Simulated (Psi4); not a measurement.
ClTl (SMILES [Cl][Tl]), singlet, geometry from GFN2-xTB (such geometries of metal compounds can be far from the true shape) (core potentials on Tl), with bond 2-1 at 3.0 times its length.

Here is a job for Psi4.
```
memory 2 GB

molecule mol {
0 1
Tl   -0.000000   -0.000000   -0.449804
Cl    0.000000    0.000000    7.329166
}

set {
  basis def2-svp
  reference rhf
  stability_analysis check
  scf_type pk
}

energy('scf')
print_variables()
```

Problem. What does this run give for the total energy, nuclear repulsion energy, number of basis functions?

Solution. 
| Item | Value |
|---|---|
| total energy | -630.7696 Eh |
| nuclear repulsion energy | 24.2855 Eh |
| number of basis functions | 44 |

The energy is that of a closed-shell ion pair, Tl⁺ and Cl⁻ (the dipole is 14.55 e bohr). At this distance the true ground state is a pair of neutral atoms, which restricted Hartree–Fock can't describe.
